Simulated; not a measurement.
`[OH][Al]([F])[ZnH]` + NH₃ → `[NH2][Al]([OH])[F]` + `[ZnH2]` at 700 K and 1 bar (cleavage of the Al–Zn bond).

Calculated with an electronic-structure code (gas phase, PBE0-D4/def2-TZVP geometries, no zero-point term in ΔE). CCSD(T)/CBS is the MP2 limit (def2-TZVPP, def2-QZVPP) plus CCSD(T) − MP2 in def2-TZVPP, frozen cores. This one scheme is used for every species. Scalar relativity is left out up to krypton. Each species was taken in one conformer, which may not be the lowest.

```
             species  CCSD(T)/CBS energy (Eh)  H − E (kJ/mol)  S (J/(mol·K))
`[OH][Al]([F])[ZnH]`              -2196.69547           121.4          427.9
                 NH₃                -56.50880           116.9          226.5
`[NH2][Al]([OH])[F]`               -473.67557           172.1          405.3
            `[ZnH2]`              -1779.54550            57.4          237.3
```

H − E and S are ideal-gas, rigid-rotor, harmonic terms from PBE0-D4/def2-TZVP, for one conformer and one mirror image of each species. 1 Eh = 2625.50 kJ/mol, R = 8.31446 J/(mol·K).

Problem. By hand: ΔE, ΔH, ΔS and ΔG.

Solution. ΔE = (-473.67557) + (-1779.54550) − (-2196.69547) − (-56.50880) = -0.01680 Eh = -44.1 kJ/mol. Δ(H − E) = 172.1 + 57.4 − 121.4 − 116.9 = -8.8, so ΔH = -52.9 kJ/mol. ΔS = 405.3 + 237.3 − 427.9 − 226.5 = -11.8 J/(mol·K). ΔG = -52.9 − 700 × (-11.8)/1000 = -44.6 kJ/mol.

Problem. By hand: the equilibrium constant, and the temperature at which ΔG would vanish if ΔH and ΔS stayed fixed.

Solution. log₁₀ K = −ΔG/(RT ln 10) = 3.3. ΔG = 0 at ΔH/ΔS = 4483 K, far beyond where these terms or the molecules hold.

The number of gas molecules stays the same, so ΔS is small and ΔH decides. A doubt of 5 kJ/mol in ΔE shifts log₁₀ K by 0.4 here. Other conformers and mirror images would add mixing entropy, several J/(mol·K) or more a flexible species. These are equilibria of isolated gas molecules and say nothing of rates. Largest T1 diagnostic: 0.016 (customary marks: 0.02 for closed shells, 0.045 for open ones).

Wall-clock times of runs on species here (3 to 7 atoms): PBE0-D4/def2-TZVPP single point (4 runs), 0.46 to 3.7 s each; PBE0-D4/def2-TZVP relaxation (4 runs), 2.4 to 62 s each; MP2/def2-QZVPP single point, 9 s; CCSD(T)/def2-QZVPP single point, 10 s; CCSD(T)/def2-TZVPP single point (2 runs), 1.6 to 25 s each; PBE0-D4/def2-TZVP vibrational analysis (4 runs), 7.5 s to 2.7 min each. They ran on 2 threads of AMD EPYC 7R13 or Arm Neoverse V1 (where recorded). Some hosts were shared, and the program was a development build.
